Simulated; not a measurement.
Question: Coulomb parameter of the 4d shell of the palladium ion Pd+ in the model configuration [Kr] 4d8 5p1, as a second difference U = [E(n + 0.25) + E(n - 0.25) - 2 E(n)] / (0.25)^2 with all orbitals relaxed. "Bare": the charge of the atom changes with n. "Screened": the 5p shell takes up the change at fixed total charge, which measures U(4d,4d) + U(5p,5p) - 2 U(4d,5p). Method: scalar-relativistic Kohn-Sham, PBEsol, spin-unpolarised, spherical densities, finite nucleus; Fermi nuclear charge, rms radius 4.5318 fm; computed with a radial shooting solver on a logarithmic mesh with Libxc functionals. Estimate both.

Answer: U(bare) = 12.099 eV, U(screened by 5p) = 3.105 eV, against the Slater integral F0(4d,4d) = 17.805 eV with frozen orbitals.

Time and hardware: 5 timed runs behind this took 0.11 to 0.12 s of wall time each (median 0.11 s), on one thread (processor not recorded).
